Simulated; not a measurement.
Re3+, configuration [Kr] 4d10 4f14 5s2 5p5 5d4 6d1 (not the ground configuration). All-electron calculation, scalar-relativistic Kohn-Sham, BP86, spin-unpolarised, spherical densities, finite nucleus; Fermi nuclear charge, rms radius 5.3698 fm. Program: a radial shooting solver on a logarithmic mesh with Libxc functionals.

X-ray form factor f0, the Fourier transform of the density (f0(0) = 72):

| sin(theta)/lambda (1/angstrom) | f0 (electrons) |
|---|---|
| 0.05 | 71.100 |
| 0.1 | 68.886 |
| 0.15 | 66.084 |
| 0.2 | 62.982 |
| 0.25 | 59.670 |
| 0.3 | 56.294 |
| 0.4 | 49.907 |
| 0.5 | 44.367 |
| 0.6 | 39.637 |
| 0.8 | 31.979 |
| 1 | 26.134 |
| 1.25 | 20.978 |
| 1.5 | 17.706 |
| 2 | 13.993 |

Cost: the run behind this needed 0.17 s of wall time on one thread (processor not recorded).
